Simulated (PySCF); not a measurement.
# Finite-field polarisability of S²⁺ (sulfur, charge +2)

[Ne] 3s2 3p2, high-spin 3P determinant. All numbers are calculated (PySCF 2.14, the non-relativistic Hamiltonian (point nucleus), in dyall-av3z). Frozen: [Ne]. Energy changes in a uniform field (μhartree):

```csv
axis,F (au),HF,MP2,CCSD,CCSD(T)
x,0.0051,-100.306,-95.978,-95.713,-95.641
x,0.0102,-401.238,-383.943,-382.877,-382.591
y,0.0052,-99.246,-96.022,-95.090,-94.992
y,0.0104,-397.031,-384.144,-380.410,-380.019
```

By symmetry the remaining axis equals y.

Q: Derive α along x at CCSD(T) from the two fields.

A: With ΔE = −αF²/2 − γF⁴/24, α = −(16 ΔE(F) − ΔE(2F))/(6F²) = 7.354 bohr³.

Q: And the mean polarisability at each level?

A: The components xx, yy, zz at CCSD(T) are 7.354, 7.026, 7.026, the third axis being equal by symmetry to one of the two computed. Means: HF 7.465, MP2 7.195, CCSD 7.142, CCSD(T) 7.135 bohr³.
